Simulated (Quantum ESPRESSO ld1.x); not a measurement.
ld1.x (Quantum ESPRESSO 7.5) input

```
 &input
    zed=98.0,
    iswitch=1,
    rel=2,
    dft='SLA-VWN',
    config='[Ar] 3d4 4s0 4p0',
    rel_dist='energy',
    verbosity='high',
    lsmall=.true.,
    prefix='ld1',
    max_out_wfc=37,
    file_charge='ld1.rho',
 /
```

Command: `OMP_NUM_THREADS=1 ld1.x < ld1.in > ld1.out`

Output (excerpt):

```
     Program LD1 v.7.5 starts

     --------------------------- All-electron run ----------------------------

     dirac relativistic calculation

     atomic number is 98.00
     dft =SLA-VWN   lsd =0 sic =0 latt =0  beta=0.20 tr2=1.0E-14
     Exchange-correlation= SLA-VWN
                           (   1   2   0   0   0   0   0)
     mesh =2149 r(mesh) =  99.38811 a.u. xmin = -8.00 dx = 0.00800
     1 Ry =  13.60569312 eV, c = 137.03599908

     n l j   nl                  e(Ry)          e(Ha)          e(eV)
     Spin orbit split results
     1 0 0.5 1S 1( 2.00)  -10410.139643581   -5205.069821791-141637.1653581
     2 0 0.5 2S 1( 2.00)   -2354.004190108   -1177.002095054 -32027.8586209
     2 1 0.5 2P 1( 2.00)   -2292.792667475   -1146.396333737 -31195.0334283
     2 1 1.5 2P 1( 4.00)   -1901.514734894    -950.757367447 -25871.4259518
     3 0 0.5 3S 1( 2.00)    -896.842365573    -448.421182787 -12202.1620057
     3 1 0.5 3P 1( 2.00)    -872.398020898    -436.199010449 -11869.5797535
     3 1 1.5 3P 1( 4.00)    -771.024069760    -385.512034880 -10490.3168836
     3 2 1.5 3D 1( 4.00)    -738.504808643    -369.252404322 -10047.8697963
     3 2 2.5 3D 1( 0.00)    -717.782676737    -358.891338369  -9765.9308287
     4 0 0.5 4S 1( 0.00)    -462.308307716    -231.154153858  -6290.0249630
     4 1 0.5 4P 1( 0.00)    -451.704652798    -225.852326399  -6145.7548882
     4 1 1.5 4P 1( 0.00)    -413.105569691    -206.552784845  -5620.5876086
     Averaged results
     1 0     1S 1( 2.00)  -10410.139643581   -5205.069821791-141637.1653581
     2 0     2S 1( 2.00)   -2354.004190108   -1177.002095054 -32027.8586209
     2 1     2P 1( 6.00)   -2031.940712421   -1015.970356210 -27645.9617773
     3 0     3S 1( 2.00)    -896.842365573    -448.421182787 -12202.1620057
     3 1     3P 1( 6.00)    -804.815386806    -402.407693403 -10950.0711735
     3 2     3D 1( 4.00)    -726.071529500    -363.035764750  -9878.7064157
     4 0     4S 1( 0.00)    -462.308307716    -231.154153858  -6290.0249630
     4 1     4P 1( 0.00)    -425.971930726    -212.985965363  -5795.6433685

     final scf error:  4.1E-15 reached in  17 iterations

     Etot =  -52829.154331 Ry,  -26414.577165 Ha, -718777.261772 eV

     Ekin =   70557.910669 Ry,   35278.955335 Ha,  959989.279967 eV
     Encl = -128537.667297 Ry,  -64268.833649 Ha,-1748844.055990 eV
     Eh   =    5721.148027 Ry,    2860.574013 Ha,   77840.184360 eV
     Exc  =    -570.545730 Ry,    -285.272865 Ha,   -7762.670109 eV

     normalization and overlap integrals

     s(1S/1S) =  1.000000  <r> =   0.0124  <r2> =    0.0002  r(max) =   0.0072
     LC norm =  0.85156408 + SC norm =  0.14843592 =  1.00000000
     s(2S/2S) =  1.000000  <r> =   0.0508  <r2> =    0.0031  r(max) =   0.0438
     LC norm =  0.96427250 + SC norm =  0.03572750 =  1.00000000
     s(2P/2P) =  1.000000  <r> =   0.0408  <r2> =    0.0021  r(max) =   0.0313
     LC norm =  0.96423074 + SC norm =  0.03576926 =  1.00000000
     s(2P/2P) =  1.000000  <r> =   0.0517  <r2> =    0.0033  r(max) =   0.0404
     LC norm =  0.97048576 + SC norm =  0.02951424 =  1.00000000
     s(3S/3S) =  1.000000  <r> =   0.1282  <r2> =    0.0190  r(max) =   0.1218
     LC norm =  0.98658731 + SC norm =  0.01341269 =  1.00000000
     s(3P/3P) =  1.000000  <r> =   0.1194  <r2> =    0.0167  r(max) =   0.1116
     LC norm =  0.98667872 + SC norm =  0.01332128 =  1.00000000
     s(3P/3P) =  1.000000  <r> =   0.1367  <r2> =    0.0217  r(max) =   0.1289
     LC norm =  0.98839569 + SC norm =  0.01160431 =  1.00000000
     s(3D/3D) =  1.000000  <r> =   0.1164  <r2> =    0.0157  r(max) =   0.0982
     LC norm =  0.98864195 + SC norm =  0.01135805 =  1.00000000
     s(3D/3D) =  1.000000  <r> =   0.1214  <r2> =    0.0170  r(max) =   0.1022
     LC norm =  0.98904187 + SC norm =  0.01095813 =  1.00000000
     s(4S/4S) =  1.000000  <r> =   0.2467  <r2> =    0.0689  r(max) =   0.2483
     LC norm =  0.99332302 + SC norm =  0.00667698 =  1.00000000
     s(4P/4P) =  1.000000  <r> =   0.2398  <r2> =    0.0657  r(max) =   0.2405
     LC norm =  0.99339706 + SC norm =  0.00660294 =  1.00000000
     s(4P/4P) =  1.000000  <r> =   0.2634  <r2> =    0.0790  r(max) =   0.2669
     LC norm =  0.99401024 + SC norm =  0.00598976 =  1.00000000

     LC charge = 21.29676028 + SC charge =  0.70323972 = 22.00000000

     ------------------------ End of All-electron run ------------------------
```

Run on one thread of a shared host, so times are rough (Intel(R) Xeon(R) Processor @ 2.60GHz): 0.59 s of CPU time, 0.62 s wall, 17 iterations on 2149 mesh points.
